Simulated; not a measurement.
`CB[Si](Cl)(Cl)Cl` → `B[Si](Cl)(Cl)Cl` + `[CH2]` (triplet)  (formal loss of a carbene)

Gas-phase electronic energies from the program, PBE0-D4/def2-TZVP geometries. CBS: MP2 limit from def2 TZ/QZ plus the TZ coupled-cluster correction, frozen cores. This one scheme is used for every species. DFT in def2-TZVPP. B3LYP here is the variant with VWN-RPA as its local correlation; programs differ in this. HSE06 is defined as in plane-wave codes. Triplets are unrestricted, without spin–orbit coupling. One conformer a species, not always the lowest.

| level | ΔE (kcal/mol) | difference from CCSD(T)/CBS |
| --- | --- | --- |
| LDA (SPW92) | 138.1 | 20.1 |
| PBE-D4 | 121.2 | 3.2 |
| revPBE-D4 | 117.4 | -0.6 |
| BLYP-D4 | 117.1 | -0.9 |
| r2SCAN-D4 | 114.2 | -3.8 |
| B97M-V | 120.0 | 2.0 |
| PBE0-D4 | 118.7 | 0.7 |
| B3LYP-D4 | 117.0 | -1.0 |
| r2SCAN0-D4 | 112.9 | -5.1 |
| HSE06-D4 | 118.8 | 0.8 |
| BHLYP-D4 | 113.6 | -4.4 |
| CAM-B3LYP-D4 | 117.9 | -0.1 |
| ωB97M-V | 119.3 | 1.3 |
| B2PLYP | 115.8 | -2.2 |
| PBE-QIDH | 117.5 | -0.5 |
| PBE | 119.6 | 1.6 |
| revPBE | 113.1 | -4.9 |
| BLYP | 113.7 | -4.3 |
| PBE0 | 117.2 | -0.8 |
| B3LYP | 114.4 | -3.6 |
| r2SCANh | 113.1 | -4.9 |
| r2SCAN0 | 112.3 | -5.7 |
| HSE06 | 117.4 | -0.6 |
| BHLYP | 111.6 | -6.4 |
| CAM-B3LYP | 116.4 | -1.6 |
| LC-ωPBE | 115.9 | -2.1 |
| RPA@PBE/def2-TZVPP | 112.3 | -5.7 |
| HF/def2-SVP | 83.1 | -34.9 |
| MP2/def2-SVP | 116.1 | -1.9 |
| CCSD/def2-SVP | 111.3 | -6.7 |
| CCSD(T)/def2-SVP | 113.4 | -4.6 |
| MP2/def2-TZVPP | 118.4 | 0.4 |
| SCS-MP2/def2-TZVPP | 117.6 | -0.4 |
| CCSD/def2-TZVPP | 112.1 | -5.9 |
| CCSD(T)/def2-TZVPP | 115.0 | -3.0 |
| HF/def2-QZVPP | 80.8 | -37.2 |
| SCS-MP2/def2-QZVPP | 119.6 | 1.6 |
| HF/CBS(def2) | 80.8 | -37.2 |
| MP2/CBS(def2) | 121.4 | 3.4 |
| CCSD/CBS(def2) | 115.0 | -3.0 |
| CCSD(T)/CBS | 118.0 | 0 |

Largest T1 diagnostic among the species: 0.011.

From BLYP to BHLYP (50 % exact exchange), in def2-TZVPP and without D4, ΔE moves by −2.1 kcal/mol. Leaving LDA and LC-ωPBE aside and taking each functional with its dispersion term where it has one, the values spread over 8.3 kcal/mol, from r2SCAN0-D4 to PBE-D4. LDA lies +18.5 kcal/mol from PBE without D4. In def2-TZVPP, CCSD(T) changes the Hartree–Fock value by +34.1 kcal/mol (the triples alone add +2.9 kcal/mol) and MP2 changes it by +37.5 kcal/mol.

CCSD(T)/CBS has its own doubt, a few kJ/mol and more with outer-core shells, so smaller differences from it don't rank the levels.

Wall times of runs on species here (3 to 10 atoms): revPBE-D4/def2-TZVPP single point (3 runs), 0.46 to 2.5 s each on 2 to 4 threads; PBE-D4/def2-TZVPP single point (3 runs), 0.5 to 3 s each on 2 to 4 threads; CAM-B3LYP-D4/def2-TZVPP single point (3 runs), 0.51 to 5.5 s each on 2 to 4 threads; B3LYP-D4/def2-TZVPP single point (3 runs), 0.66 to 7.5 s each on 2 to 4 threads; MP2/def2-QZVPP single point (2 runs), 9.5 to 25 s each on 4 threads; PBE0-D4/def2-TZVP vibrational analysis (3 runs), 1.9 s to 3.3 min each on 2 to 4 threads. They ran on various AMD EPYC and Intel Xeon processors. The hosts were shared with other jobs. The program was a development build.
